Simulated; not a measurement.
The numbers below are computed, except where a source is named.
Effect of the nuclear size on the protactinium ion Pa2+, [Rn] 5f2 6d1. Level of theory: Dirac Kohn-Sham, PBE, spin-unpolarised, spherical densities, finite nucleus; open shells are shared between the two j in proportion to 2j + 1; Fermi nuclear charge, rms radius 5.6995 fm (a radial shooting solver on a logarithmic mesh with Libxc functionals). The rms radius is varied about that value; shifts are against it.

rms radius (fm)  total energy shift (eV)  density at nucleus (e/bohr^3)  1s1/2 shift (meV)  2s1/2 shift (meV)  6s1/2 shift (meV)  6p1/2 shift (meV)  7s1/2 (empty) shift (meV)  6d5/2 shift (meV)  7p1/2 (empty) shift (meV)
4.913                              -83.7                      6.211e+06             -32500              -5420              -16.6             -0.385                      -2.80              0.255                     -0.173
5.4259                             -29.8                       5.88e+06             -11600              -1930              -5.89             -0.138                     -0.997              0.091                     -0.062
5.6995                                 0                      5.723e+06              0.000              0.000              0.000              0.000                      0.000              0.000                      0.000
6.1555                              51.1                      5.485e+06              19800               3310               10.1              0.238                       1.71             -0.155                      0.106
6.4632                              86.5                      5.339e+06              33600               5600               17.1              0.404                       2.89             -0.263                      0.180

Slopes of the eigenvalues against <r^2> in GHz/fm^2, as finite differences over the two radii next to the reference (eigenvalue slopes, not the field-shift constants of lines): 1s1/2 898000, 2s1/2 150000, 6s1/2 458, 6p1/2 10.7, 7s1/2 (empty) 77.4, 6d5/2 -7.04, 7p1/2 (empty) 4.79.

Run times: 5 timed runs behind this took 0.21 to 0.22 s of wall time each (median 0.21 s), on one thread (processor not recorded).
